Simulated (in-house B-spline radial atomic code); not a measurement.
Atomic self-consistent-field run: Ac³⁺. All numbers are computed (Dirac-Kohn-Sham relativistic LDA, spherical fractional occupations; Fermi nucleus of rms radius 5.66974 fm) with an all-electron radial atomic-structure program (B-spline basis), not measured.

Command:
```bash
python run_scf.py task.json out
```
Settings (nuclear radius in fm, mass in u):
```
Z                89
configuration    [Xe] 4f14 5d10 6s2 6p6
hamiltonian      dirac
method           lda_x_rel,vwn
spin_polarised   False
nucleus          fermi
rms_radius       5.66974
atomic_mass      227.02775
speed_of_light   137.035999084
```

Output (hartree, bohr):
```
 radial grid: 77 intervals, B-splines of order 8, outer radius 51.8919 bohr

 iter        energy (Eh)    residual
    1      -25695.318050    1.92e+00
    2      -25698.872618    1.45e-01
    3      -25699.387613    6.26e-02
    4      -25699.435058    2.79e-02
    5      -25699.439092    5.34e-03
    6      -25699.439845    1.31e-03
    7      -25699.439884    1.29e-04
    8      -25699.439885    4.04e-05
    9      -25699.439885    1.57e-06
   10      -25699.439885    2.82e-08

 total energy                    -25699.43988
 kinetic                           30770.0464
 electron-nucleus                 -65693.1505
 Hartree                            9599.8286
 exchange-correlation               -376.1643

 first-order corrections (not in the total)
   Gaunt                            36.9314
   retardation                      -3.9129
   frequency dependence             -0.8297
   self-energy                      29.1153
   Uehling                          -6.8996
   Wichmann-Kroll                    0.3535
   recoil                            0.0359

 orbital      occ     eigenvalue          <r>       <r^2>       <1/r>     <1/r^2>       r_max    small
 1s1/2      2.000     -3893.9584    0.0144081 0.000290263     114.948     35230.9    0.008669  1.17e-01
 2s1/2      2.000      -719.5734    0.0597334  0.00429547     28.8721      5439.3      0.0513  2.74e-02
 2p1/2      2.000      -694.0458    0.0485569  0.00297749     28.8306     1727.85      0.0369  2.75e-02
 2p3/2      4.000      -576.4453    0.0583187   0.0041438      21.862     655.679     0.04541  2.36e-02
 3s1/2      2.000      -180.1477     0.155262   0.0277379     10.5513     1277.63      0.1445  9.37e-03
 3p1/2      2.000      -168.3800      0.14602    0.024969     10.4667     418.873      0.1339  9.33e-03
 3p3/2      4.000      -141.4943     0.163653   0.0311266     8.62544      161.27      0.1509  8.17e-03
 3d3/2      4.000      -122.3642     0.141295   0.0234269     8.53586     91.7157      0.1162  8.08e-03
 3d5/2      6.000      -116.7798      0.14656    0.025077     8.14974     81.8351      0.1208  7.78e-03
 4s1/2      2.000       -45.3356     0.338815    0.129747     4.51968     345.178      0.3221  3.35e-03
 4p1/2      2.000       -40.0553     0.337552    0.129826     4.41389     111.811      0.3181  3.26e-03
 4p3/2      4.000       -33.1537     0.373366    0.158383     3.77502     43.3932      0.3516  2.81e-03
 4d3/2      4.000       -24.5917     0.371547    0.159213     3.59559     23.5226      0.3398  2.61e-03
 4d5/2      6.000       -23.3042     0.382514    0.168509     3.45944     20.9835      0.3496  2.50e-03
 5s1/2      2.000       -10.3701     0.716416    0.574101     1.97963     85.7046      0.6765  1.04e-03
 5p1/2      2.000        -8.3699     0.748941    0.630291     1.86819     26.3297      0.6986  9.48e-04
 5p3/2      4.000        -6.8087     0.829132    0.772086     1.63335     10.3699       0.771  7.98e-04
 4f5/2      6.000       -12.0286     0.376158    0.166594     3.17973     12.3276      0.2996  2.16e-03
 4f7/2      8.000       -11.7028     0.381716    0.171416     3.12846      11.895       0.304  2.11e-03
 5d3/2      4.000        -3.8766     0.944817      1.0154     1.40409     4.77364      0.8445  6.13e-04
 5d5/2      6.000        -3.6492     0.974387     1.07997     1.35405     4.25246      0.8693  5.80e-04
 6s1/2      2.000        -2.2772      1.59308     2.83042    0.830576     17.0763       1.463  2.47e-04
 6p1/2      2.000        -1.7116      1.77795      3.5391    0.736105     4.65295       1.605  1.98e-04
 6p3/2      4.000        -1.4521      1.98547     4.40783    0.647526     1.84793       1.792  1.60e-04
```


For the Dirac Hamiltonian the kinetic term is c α·p + (β - 1)c².

Cost: the calculation behind this took 1.6 s of wall time on one thread (processor not recorded).
